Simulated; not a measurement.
PBE against PBE0 for C2H8GaN, multiplicity 1. Each level is taken at its own relaxed geometries (where no basis is named, def2-TZVP; DFT functionals carry a dispersion term only where D3 is named).

The structure compared is the lowest at PBE0 among those that both levels reach and that pass the checks made (modes over 15 cm⁻¹, clear bonding, no singlet with degenerate open orbitals and, where defined, T1 under 0.022 for singlets or 0.03 for open shells and <S²> within 0.1 of the pure value). Its geometry at PBE0:

```xyz
12

N      0.0195     1.9515    -0.2121
C      1.7395    -0.7844    -0.0738
C     -1.7546    -0.7157     0.2365
Ga     0.0013     0.1373    -0.0152
H     -0.8028     2.5307    -0.1992
H      0.8535     2.4979    -0.3459
H      1.7574    -1.5217    -0.8805
H      1.9203    -1.3244     0.8591
H      2.5629    -0.0855    -0.2300
H     -2.5641     0.0160     0.2330
H     -1.7867    -1.2584     1.1847
H     -1.9463    -1.4431    -0.5566
```
Charge 0, spin multiplicity 1.

| quantity | PBE | PBE0 | PBE − PBE0 |
|---|---|---|---|
| C[NH][GaH][CH3] (Cs) above [CH3][Ga]([CH3])[NH2] (C2v) (kcal/mol) | 15.8 | 16.2 | -0.5 |
| C[N](C)[GaH2] (C2v) above [CH3][Ga]([CH3])[NH2] (C2v) (kcal/mol) | 28.9 | 29.8 | -0.9 |
| [CH3][GaH][CH2]N (C1) above [CH3][Ga]([CH3])[NH2] (C2v) (kcal/mol) | 34.4 | 34.6 | -0.2 |
| CN[CH2][GaH2] (C1) above [CH3][Ga]([CH3])[NH2] (C2v) (kcal/mol) | 47.5 | 47.6 | -0.2 |
| CC[NH][GaH2] (C1) above [CH3][Ga]([CH3])[NH2] (C2v) (kcal/mol) | 21.4 | 21.7 | -0.3 |
| mean C–Ga bond (Å) | 1.981 | 1.968 | +0.012 |
| mean C–H bond (Å) | 1.099 | 1.092 | +0.007 |
| mean N–Ga bond (Å) | 1.840 | 1.825 | +0.015 |
| mean N–H bond (Å) | 1.015 | 1.006 | +0.009 |
| highest mode (cm⁻¹) | 3599 | 3716 | -117 |
| harmonic zero-point energy (kcal/mol) | 58.95 | 60.70 | -1.76 |

Energy differences are electronic, without zero-point terms. The ab initio and DFT runs are restricted. Only some starts were tried; other isomers or loose complexes may lie lower. Modes are matched by rank, not by symmetry. 

PBE0 is itself an approximate functional, so these are differences between two approximations. Differences are taken before rounding.
Bonds are judged by distance (1.2 times the sum of covalent radii, 1.32 for bridging hydrogen, 1.5 where pieces are held stiffly; atoms across a flat four-ring of two O, N, S or halogen bridges, and doubly bridged s-block atoms, are not joined).
